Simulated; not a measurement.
All-electron atom: the iodine ion I2+ in [Kr] 4d10 5s2 5p(up 3, down 0).

Calculated with a radial shooting solver on a logarithmic mesh with Libxc functionals: scalar-relativistic Kohn-Sham, PBE, spin-polarised, spherical densities, finite nucleus; Fermi nuclear charge, rms radius 4.75 fm.

Energy parts (eV):
part                       energy
total                 -193611.638
kinetic                203214.726
electron-nucleus      -467443.067
Hartree                 75527.284
exchange-correlation    -4910.580

Orbitals (lengths in bohr, moments of r in powers of bohr; r(90%) holds 90 % of the orbital's charge):
orbital  occ.  eigenvalue (eV)  r(90%)
1s up       1        -33003.00  0.0490
1s down     1        -33002.88  0.0490
2s up       1        -5116.395   0.181
2s down     1        -5116.345   0.181
2p up       3        -4594.447   0.167
2p down     3        -4594.353   0.167
3s up       1        -1048.923   0.461
3s down     1        -1048.824   0.461
3p up       3        -879.7591   0.468
3p down     3        -879.6460   0.468
3d up       5        -626.3735   0.453
3d down     5        -626.2658   0.453
4s up       1        -200.9213    1.07
4s down     1        -200.6799    1.07
4p up       3        -147.8985    1.16
4p down     3        -147.6440    1.16
4d up       5         -70.6082    1.41
4d down     5         -70.1903    1.39
5s up       1         -36.9742    2.70
5s down     1         -34.4871    2.70
5p up       3         -25.4882    3.19
5p down     0         -22.8859    3.25

The highest occupied level is 5p up at -25.488 eV. The electron density at the nucleus is 2.57e+05 e/bohr^3 (large components only). Spin moment in Bohr magnetons: 3. The spin density at the nucleus is -3.138 e/bohr^3 (1s -0.516, 2s 0.148, 3s 0.101, 4s 0.318, 5s -3.189).

Run time: the calculation behind this took 0.28 s of wall time on one thread (processor not recorded).
